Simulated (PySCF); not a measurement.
Dipole moment of molecules with a metal or metalloid centre, at PBE and at B3LYP.

Values in D, from PySCF. Where two bases are given, the first is that of PBE. B3LYP is a level with its own limits.

```
system                                   basis   PBE  B3LYP  PBE − B3LYP
-----------------------------------  ---------  ----  -----  -----------
Ge(Me)(SMe)3 singlet                  def2-SVP  1.14   1.13         0.01
Si(F)2(OH)(SH) singlet               def2-TZVP  1.95   1.96        -0.01
Ga(Br)3 singlet                      def2-TZVP  0.00   0.00         0.00
F[Si](F)(F)[S][GeH3] singlet         def2-TZVP  2.71   2.83        -0.12
[OH][Al]([OH])[NH][GeH3] singlet     def2-TZVP  1.73   1.78        -0.05
Zn(SiH3)(SiMe3) singlet               def2-SVP  1.51   1.42         0.09
B(OH)(OMe)(SiMe3) singlet             def2-SVP  1.74   1.80        -0.06
Sn(Me)(SH)3 singlet                  def2-TZVP  0.81   0.83        -0.02
Se(OH)(NH2) singlet                  def2-TZVP  2.13   2.09         0.03
Ga(Me)3(SH2) singlet                 def2-TZVP  2.22   2.22         0.01
Si(CCH)(Me)3 singlet                 def2-TZVP  0.49   0.43         0.06
Cd(H)(Et) singlet                    def2-TZVP  0.61   0.58         0.03
In(Vi)(OH)(NH2) singlet              def2-TZVP  2.16   2.28        -0.11
In(Me)2(Et) singlet                  def2-TZVP  0.05   0.03         0.02
Ge(F)(GeH3)3 singlet                 def2-TZVP  1.81   1.95        -0.14
Zn(Br)(OH) singlet                   def2-TZVP  1.55   1.60        -0.04
B(Cl)(Me)(SiMe3) singlet              def2-SVP  0.76   0.78        -0.02
B(Cl)(H)(iPr) singlet                def2-TZVP  1.28   1.32        -0.04
O[Si](O)(O)/C=C/[Si](O)(O)O singlet   def2-SVP  0.79   0.82        -0.03
C[SiH2]O[SiH2]OB(C)C singlet          def2-SVP  0.95   0.90         0.05
B(H)(Cl)2 singlet                    def2-TZVP  0.35   0.46        -0.11
Si(Cl)(Br)(Me)(Vi) singlet           def2-TZVP  2.55   2.65        -0.09
Mg(F)(SeH) singlet                   def2-TZVP  1.00   0.98         0.03
F[SiH2]C#C[Si](Cl)(Cl)Cl singlet     def2-TZVP  1.43   1.54        -0.11
```

The mean difference from B3LYP is -0.03 D (median -0.02) and the mean absolute one 0.05 D (median 0.04); PBE lies above in 9 and below in 15 of 24 cases. It is closest for Ga(Br)3 singlet (0.00), Ga(Me)3(SH2) singlet (0.01), Ge(Me)(SMe)3 singlet (0.01) and furthest off for Ge(F)(GeH3)3 singlet (-0.14), F[Si](F)(F)[S][GeH3] singlet (-0.12), In(Vi)(OH)(NH2) singlet (-0.11).
